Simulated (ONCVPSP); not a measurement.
## Configuration tests for radium (ONCV)

```json
{"Element": "Ra", "Generator": "ONCVPSP 4.0.1", "Type": "optimised norm-conserving Vanderbilt (ONCV)", "Functional": "PBE", "Relativity": "scalar-relativistic", "Frozen core": "[Xe] 4f14 5d10", "Valence charge": "10", "Reference configuration": "6s2 6p6 7s1.75 7p0.25", "Partial waves": "6s+7s: rc 3.25 bohr, ncon 5, nbas 8, qcut 3.6 1/bohr, 2 projectors; 6p+7p: rc 3.60 bohr, ncon 3, nbas 8, qcut 3.2 1/bohr, 2 projectors; d scattering state at 0.09 Ha: rc 3.15 bohr, ncon 3, nbas 7, qcut 2.6 1/bohr, 2 projectors, debl 0.8 Ha", "Local potential": "polynomial inside 2.30 bohr (lpopt 5, dvloc0 4 Ha)", "Core correction": "Teter function, fcfact 2.25, rcfact 1.25"}
```

In the d channel the program set the typed energies aside and used 0.050, 0.850 Ha.

Energies are relative to the spin-unpolarised reference configuration 6s2 6p6 7s1.75 7p0.25; without spin polarisation the order of configurations can differ from experiment.

```
valence configuration  charge  ΔE all-electron (eV)  error AE − PS (meV)
      6s2 6p6 7s2 7p0       0                -0.572                  0.0
      6s2 6p6 7s1 7p0      +1                 4.874                 -1.1
      6s2 6p6 7s0 7p0      +2                15.021                 -4.6
      6s2 6p5 7s2 7p0      +1                20.226                  -47
```

Levels in the configuration 6s2 6p6 7s2 7p0:

```tsv
level	all-electron (eV)	pseudo (eV)
6s	-34.966	-34.964
6p	-16.579	-16.581
7s	-3.282	-3.282
```

Cost: the ONCVPSP run behind this took 5.1 s (wall time) on one thread (processor not recorded).
